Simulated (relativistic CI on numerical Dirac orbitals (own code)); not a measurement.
# Calculated levels, No46+

Calculated at this level of theory: Dirac-Coulomb-Breit CI, orbitals from a KLI potential per configuration, model QED, unscaled Slater integrals (own radial code, finite nucleus).

Configurations in the expansion (outside the closed core [Ar] 3d10): 4s2.4p6.4d10.4f10, 4s2.4p6.4d9.4f11, 4s2.4p6.4d10.4f9.5s, 4s2.4p6.4d8.4f12, 4s2.4p5.4d10.4f11, 4s2.4p6.4d10.4f8.5s2, 4s2.4p6.4d10.4f9.5p, 4s2.4p6.4d10.4f8.5s.5p, 4s2.4p6.4d9.4f10.5s, 4s2.4p4.4d10.4f12, 4s.4p6.4d10.4f11, 4s2.4p5.4d9.4f12, 4p6.4d10.4f12, 4s.4p6.4d9.4f12, 4p6.4d10.4f11.5s, 4p6.4d10.4f11.5p, 4p6.4d10.4f10.5s2. Levels of other configurations are missing.

The lowest level is 4s2.4p6.4d10.4f10 5I_8, with 53 % of that term; Hund's rules for 4s2.4p6.4d10.4f10 give 5I with J = 8, in agreement.

```
No.      Configuration  Term   J   E (eV)   %  Next component (%)
  1  4s2.4p6.4d10.4f10    5I   8   0.0000  53               37 3K
  2  4s2.4p6.4d10.4f10    3G   5   6.9403  47               18 5F
  3  4s2.4p6.4d10.4f10    3D   2   7.9654  29               24 3P
  4  4s2.4p6.4d10.4f10    3H   6  11.6302  48               25 5G
  5  4s2.4p6.4d10.4f10    3F   4  13.3992  50               18 5F
  6  4s2.4p6.4d10.4f10    3F   4  14.3426  37               25 1G
  7  4s2.4p6.4d10.4f10    1D   2  19.7205  28               21 3P
  8  4s2.4p6.4d10.4f10    5I   7  21.1905  75               21 3K
  9  4s2.4p6.4d10.4f10    5I   8  25.2413  37               24 1L
 10  4s2.4p6.4d10.4f10    5F   5  27.6932  37               26 3H
 11  4s2.4p6.4d10.4f10    3G   4  28.0833  37               26 5F
 12  4s2.4p6.4d10.4f10    5G   6  28.7124  43               28 3H
 13  4s2.4p6.4d10.4f10    5F   3  29.4065  43               30 3D
 14  4s2.4p6.4d10.4f10    3D   1  29.4708  53               26 5F
 15  4s2.4p6.4d10.4f10    5S   2  29.7847  36               31 3F
 16  4s2.4p6.4d10.4f10    3L   9  29.8614  80               20 3M
 17  4s2.4p6.4d10.4f10    3P   0  30.0309  55               23 1S
 18  4s2.4p6.4d10.4f10    5G   5  31.7588  48               23 5F
 19  4s2.4p6.4d10.4f10    3I   7  32.2817  48               22 3K
 20  4s2.4p6.4d10.4f10    3M  10  33.3780  84               16 1N
 21  4s2.4p6.4d10.4f10    3F   3  33.5122  44               28 5G
 22  4s2.4p6.4d10.4f10    5D   4  33.5313  32               17 1G
 23  4s2.4p6.4d10.4f10    1I   6  35.5419  31               28 3H
 24  4s2.4p6.4d10.4f10    3G   5  36.2402  27               24 3H
 25  4s2.4p6.4d10.4f10    5D   3  37.0721  41               35 3F
 26  4s2.4p6.4d10.4f10    3H   4  37.6671  35               31 1G
 27  4s2.4p6.4d10.4f10    3H   6  37.8572  27               27 3I
 28  4s2.4p6.4d10.4f10    1D   2  37.9160  28               22 3P
 29  4s2.4p6.4d10.4f10    1L   8  39.0358  40               36 3K
 30  4s2.4p6.4d10.4f10    1K   7  41.2865  39               31 3K
 31  4s2.4p6.4d10.4f10    5D   1  41.9379  45               43 3P
 32  4s2.4p6.4d10.4f10    3F   2  42.2179  57               12 3P
 33  4s2.4p6.4d10.4f10    1G   4  42.8069  32               26 3G
 34  4s2.4p6.4d10.4f10    3G   3  43.0004  40               32 3F
 35  4s2.4p6.4d10.4f10    3H   5  44.6080  46               25 3G
 36  4s2.4p6.4d10.4f10    5I   6  45.5951  60               27 3H
 37  4s2.4p6.4d10.4f10    5I   5  49.3714  34               25 3G
 38  4s2.4p6.4d10.4f10    5I   4  50.6611  31               21 1G
 39  4s2.4p6.4d10.4f10    3I   7  50.9793  35               26 3K
 40  4s2.4p6.4d10.4f10    5F   2  51.0223  63               26 1D
 41  4s2.4p6.4d10.4f10    3K   8  51.0839  38               35 3M
 42  4s2.4p6.4d10.4f10    3G   4  51.7985  40               16 3F
 43  4s2.4p6.4d10.4f10    3P   0  52.2340  93                5 5D
 44  4s2.4p6.4d10.4f10    3G   3  52.2488  34               24 5F
 45  4s2.4p6.4d10.4f10    3P   1  52.7082  50               30 5F
 46  4s2.4p6.4d10.4f10    3I   6  52.8128  45               28 1I
 47  4s2.4p6.4d10.4f10    5S   2  53.4235  32               20 1D
 48  4s2.4p6.4d10.4f10    3F   3  54.1367  47               29 3G
 49  4s2.4p6.4d10.4f10    3M   9  54.4126  80               20 3L
 50  4s2.4p6.4d10.4f10    5G   4  54.4776  58               14 3G
 51  4s2.4p6.4d10.4f10    3F   4  54.9203  39               23 3G
 52  4s2.4p6.4d10.4f10    3H   6  55.7548  49               39 3K
 53  4s2.4p6.4d10.4f10    3D   2  55.8166  34               23 1D
 54  4s2.4p6.4d10.4f10    3H   5  56.4960  44               24 3I
 55  4s2.4p6.4d10.4f10    1L   8  56.6073  41               32 3L
 56  4s2.4p6.4d10.4f10    5D   3  57.0525  38               22 3F
 57  4s2.4p6.4d10.4f10    3F   2  57.1470  36               18 3D
 58  4s2.4p6.4d10.4f10    3K   7  57.5966  40               31 3L
 59  4s2.4p6.4d10.4f10    3P   1  58.1034  51               46 3D
 60  4s2.4p6.4d10.4f10    1H   5  58.9512  27               23 3G
 61  4s2.4p6.4d10.4f10    3I   6  59.3850  38               34 1I
 62  4s2.4p6.4d10.4f10    3P   0  60.7660  74               23 5D
 63  4s2.4p6.4d10.4f10    3F   4  60.9856  39               38 3H
 64  4s2.4p6.4d10.4f10    3H   5  61.2572  53               20 3G
 65  4s2.4p6.4d10.4f10    1N  10  61.6148  84               16 3M
 66  4s2.4p6.4d10.4f10    5D   2  62.0791  46               31 3P
 67  4s2.4p6.4d10.4f10    3F   3  62.9273  53               33 3G
 68  4s2.4p6.4d10.4f10    3K   6  63.9414  51               36 3H
 69  4s2.4p6.4d10.4f10    1L   8  64.3941  51               34 3K
 70  4s2.4p6.4d10.4f10    3H   4  64.6922  41               36 3G
```

Energies count from the lowest computed level.

The mean weight of the leading LS term, summed over parents, in these 70 levels is 46 %, and that of the leading jj configuration (from the same eigenvectors) 89 %, so jj coupling describes them better and the LS labels are nominal.

At this charge energies of transitions that change n are usually good to better than 1 %, and those within a shell (Δn = 0) to a few per cent.

LS names give the leading component of a level, which can be under half, so a name can repeat, a term be missing and a line seem to break the LS rules.

Run time: the run behind this took 12 s of wall time on one thread (processor not recorded).
